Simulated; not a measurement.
Reactions of CH7FGe2 (`[F][GeH2][CH2][GeH3]`).

Isolated molecules relaxed with PBE0-D4/def2-TZVP; ΔE leaves out vibrations. CCSD(T)/CBS adds triple-zeta CCSD(T) − MP2 to the extrapolated MP2 energy (def2 sets, frozen cores). This one scheme is used for every species. DFT in def2-TZVPP. def2 core potentials past Kr. For Br, Ge, Sn outer-core shells are correlated without core-valence functions, which leaves a few kJ/mol of doubt a bond. Scalar relativity is left out up to krypton. One conformer a species, not always the lowest.

```json
{"reaction": "`[F][GeH2][CH2][GeH3]` + H₂O → `O[CH2][GeH3]` + `[F][GeH3]`", "B2PLYP (kcal/mol)": "25.4", "ωB97M-V (kcal/mol)": "25.9", "MP2/CBS(def2) (kcal/mol)": "31.5", "CCSD(T)/CBS(def2) (kcal/mol)": "29.1"}
{"reaction": "`[F][GeH2][CH2][GeH3]` + `CBr` → `[GeH3][CH2]CBr` + `[F][GeH3]`", "B2PLYP (kcal/mol)": "9.3", "ωB97M-V (kcal/mol)": "9.4", "MP2/CBS(def2) (kcal/mol)": "10.1", "CCSD(T)/CBS(def2) (kcal/mol)": "9.9"}
{"reaction": "`[F][GeH2][CH2][GeH3]` + H–F → `[F][GeH2][F]` + `[CH3][GeH3]`", "B2PLYP (kcal/mol)": "-19.5", "ωB97M-V (kcal/mol)": "-18.0", "MP2/CBS(def2) (kcal/mol)": "-14.1", "CCSD(T)/CBS(def2) (kcal/mol)": "-14.8"}
{"reaction": "`[F][GeH2][CH2][GeH3]` + `[Cl][SnH3]` → `[Cl][SnH2][GeH3]` + `[CH3][GeH2][F]`", "B2PLYP (kcal/mol)": "-15.3", "ωB97M-V (kcal/mol)": "-14.6", "MP2/CBS(def2) (kcal/mol)": "-15.1", "CCSD(T)/CBS(def2) (kcal/mol)": "-14.7"}
```

Largest T1 diagnostic: 0.012, for `[F][GeH2][F]`.

Wall times of runs on species here (2 to 11 atoms): PBE0-D4/def2-TZVPP single point (12 runs), 0.15 to 7 s each; PBE0-D4/def2-TZVP vibrational analysis (10 runs), 0.8 s to 1.7 min each. They ran on 2 to 4 threads of various AMD EPYC and Arm Neoverse processors (where recorded). Some hosts were shared with other jobs. The program was a development build.
